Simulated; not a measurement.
All-electron atom: Lr5+ in [Rn] 5f12.

All-electron calculation, scalar-relativistic Kohn-Sham, LB94 model potential, spin-polarised, spherical densities, finite nucleus; open shells are filled with parallel spins first (spin-orbit coupling, left out, can overturn this in heavy ions); Fermi nuclear charge, rms radius 5.95 fm (estimated from 0.836 A^(1/3) + 0.57 fm). Program: a radial shooting solver on a logarithmic mesh with Libxc functionals.

Energy parts (hartree):
| part | energy |
|---|---|
| kinetic | 46716.6887 |
| electron-nucleus | -97125.0936 |
| Hartree | 13500.3141 |
(The LB94 potential has no energy functional, so no total or exchange-correlation energy is given.)

Orbitals (lengths in bohr, moments of r in powers of bohr; <r^-3> diverges for s and p1/2; r(90%) holds 90 % of the orbital's charge):
1s down: occ. 1; eigenvalue (hartree) -5669.683; r(90%) 0.0214
1s up: occ. 1; eigenvalue (hartree) -5669.683; r(90%) 0.0214
2s down: occ. 1; eigenvalue (hartree) -1112.455; r(90%) 0.0752
2s up: occ. 1; eigenvalue (hartree) -1112.455; r(90%) 0.0752
2p down: occ. 3; eigenvalue (hartree) -881.7904; r(90%) 0.0759; <r^-3> 78570
2p up: occ. 3; eigenvalue (hartree) -881.7899; r(90%) 0.0759; <r^-3> 78570
3s up: occ. 1; eigenvalue (hartree) -292.9145; r(90%) 0.182
3s down: occ. 1; eigenvalue (hartree) -292.9109; r(90%) 0.182
3p up: occ. 3; eigenvalue (hartree) -230.5041; r(90%) 0.196; <r^-3> 19930
3p down: occ. 3; eigenvalue (hartree) -230.4991; r(90%) 0.196; <r^-3> 19930
3d up: occ. 5; eigenvalue (hartree) -185.5672; r(90%) 0.185; <r^-3> 1966
3d down: occ. 5; eigenvalue (hartree) -185.5638; r(90%) 0.185; <r^-3> 1966
4s up: occ. 1; eigenvalue (hartree) -81.40120; r(90%) 0.380
4s down: occ. 1; eigenvalue (hartree) -81.39102; r(90%) 0.380
4p up: occ. 3; eigenvalue (hartree) -61.18314; r(90%) 0.420; <r^-3> 5527
4p down: occ. 3; eigenvalue (hartree) -61.17676; r(90%) 0.420; <r^-3> 5525
4d up: occ. 5; eigenvalue (hartree) -44.07737; r(90%) 0.443; <r^-3> 508.7
4d down: occ. 5; eigenvalue (hartree) -44.07174; r(90%) 0.443; <r^-3> 508.5
4f up: occ. 7; eigenvalue (hartree) -27.10923; r(90%) 0.441; <r^-3> 118.7
4f down: occ. 7; eigenvalue (hartree) -27.10089; r(90%) 0.442; <r^-3> 118.6
5s up: occ. 1; eigenvalue (hartree) -21.11558; r(90%) 0.751
5s down: occ. 1; eigenvalue (hartree) -21.10920; r(90%) 0.751
5p up: occ. 3; eigenvalue (hartree) -14.50465; r(90%) 0.863; <r^-3> 1483
5p down: occ. 3; eigenvalue (hartree) -14.48925; r(90%) 0.863; <r^-3> 1487
5d up: occ. 5; eigenvalue (hartree) -8.54905; r(90%) 1.01; <r^-3> 115.5
5d down: occ. 5; eigenvalue (hartree) -8.52533; r(90%) 1.01; <r^-3> 116.0
6s up: occ. 1; eigenvalue (hartree) -5.19917; r(90%) 1.61
6s down: occ. 1; eigenvalue (hartree) -5.16249; r(90%) 1.61
6p up: occ. 3; eigenvalue (hartree) -3.54679; r(90%) 1.99; <r^-3> 264.0
6p down: occ. 3; eigenvalue (hartree) -3.51650; r(90%) 2.00; <r^-3> 261.7
5f up: occ. 7; eigenvalue (hartree) -3.08862; r(90%) 1.43; <r^-3> 16.33
5f down: occ. 5; eigenvalue (hartree) -3.05703; r(90%) 1.43; <r^-3> 16.42
6d up: occ. 0; eigenvalue (hartree) -2.15500; r(90%) 2.69; <r^-3> 13.75
6d down: occ. 0; eigenvalue (hartree) -2.13683; r(90%) 2.71; <r^-3> 13.46
7s up: occ. 0; eigenvalue (hartree) -2.04319; r(90%) 3.31
7s down: occ. 0; eigenvalue (hartree) -2.03349; r(90%) 3.32

The highest occupied level is 5f down at -83.186 eV. Spin moment in Bohr magnetons: 2. For comparison, the ionisation energy in NIST's Atomic Spectra Database is 80 eV (theoretical). In exact Kohn-Sham theory the highest level is minus the ionisation energy, but local and semilocal functionals leave it too shallow, through self-interaction and a potential that decays too fast; potentials with the right tail come closer. The density falls to 0.001 e/bohr^3 at r = 2.94 bohr. The electron density at the nucleus is 1.786e+07 e/bohr^3 (large components only). Summed over all electrons, <r^2> = 40.25 bohr^2, which gives a Langevin (diamagnetic) susceptibility term of -31.9 x 10^-6 cm^3/mol. The spin density at the nucleus is -15.35 e/bohr^3 (1s -0.04, 2s 0.81, 3s -12.88, 4s 21.33, 5s -35.95, 6s 11.38).

Time and hardware: the run behind this needed 0.43 s of wall time on one thread (processor not recorded).
